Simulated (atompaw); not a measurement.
Logarithmic derivatives: Pu (Z = 94), PAW (atompaw)

* Element: Pu
* Generator: atompaw 4.2.0.5
* Type: PAW
* Functional: PBEsol
* Relativity: scalar-relativistic
* Frozen core: [Xe] 4f14 5d10
* Valence charge: 16
* Reference configuration: 5f5.5 6s2 6p6 6d0.5 7s2 7p0
* Partial waves: 6s (bound): rc 2.55 bohr; 7s (bound): rc 2.65 bohr; 6p (bound): rc 2.60 bohr; 7p (bound, empty): rc 2.65 bohr; 6d (bound): rc 2.65 bohr; 6d channel at 2.85 Ry: rc 2.65 bohr; 5f (bound): rc 2.65 bohr; 5f channel at 0.25 Ry: rc 1.55 bohr
* Local potential: troulliermartins scheme with l = 4 at 1 Ry, radius 1.85 bohr
* Core correction: smooth core density matched at 2.25 bohr
* Augmentation charge: sinc compensation charge, radius 1.95 bohr; PAW radius 2.65 bohr; waves and projectors: custom polynom2 7 10 vanderbiltortho

The phase is arctan(r·u′/u) with u = r·R(r), unwrapped; energies in Ry, scanned from -6 to 5 Ry. A pole is an energy at which the radial function vanishes at the test radius. The pseudo phase is shifted by a multiple of π to meet the all-electron one at the reference energy, and phase errors are pseudo minus all-electron; the curves can meet again beyond the range given. Levels narrower than the energy grid can be missing from the lists of poles.

Problem. For each channel, where are the poles, and over which energies does the pseudopotential scatter like the atom?

Solution.

```csv
channel,radius (bohr),reference energy (Ry),"poles, all-electron","poles, pseudo",unbroken range about the reference energy with phases within 0.05 rad,phase error 1 Ry above the reference energy (rad)
s,2.66,-0.31,"-3.58, 4.04","-3.58, 3.27",below 3.2,-0.031
p,2.66,-0.08,-1.25,"-1.47, -1.23",-1.4 to 2.0,+0.003
d,2.66,-0.13,1.55,1.53,below 4.2,-0.002
f,2.66,-0.26,-0.09,"-0.09, 0.52",below 0.4,-3.078
```

Note: ghost states, extra bound levels that the all-electron valence spectrum of the same l lacks: s at -89.8 eV, p at -19.5 eV. A true bound ghost makes a file unfit for plane-wave use.

Phases in the p channel:

```
E (Ry)  all-electron  pseudo
 -6.00         1.398   4.536
 -5.52         1.388   4.526
 -5.04         1.375   4.513
 -4.56         1.359   4.496
 -4.08         1.337   4.474
 -3.60         1.306   4.441
 -3.12         1.253   4.387
 -2.64         1.134   4.264
 -2.16         0.560   3.674
 -1.68        -1.294   1.847
 -1.20        -1.587  -1.582
 -0.72        -1.686  -1.685
 -0.24        -1.753  -1.753
  0.24        -1.819  -1.819
  0.72        -1.903  -1.901
  1.20        -2.037  -2.030
  1.68        -2.311  -2.288
  2.16        -2.988  -2.925
  2.64        -3.871  -3.831
  3.12        -4.272  -4.263
  3.60        -4.444  -4.447
  4.08        -4.537  -4.545
  4.56        -4.595  -4.608
```

The phases are scanned on a grid, which can step over a narrow ghost, so a range of agreement may be shorter than given.

The atompaw run behind this needed 21 s of wall time on one thread (processor not recorded).
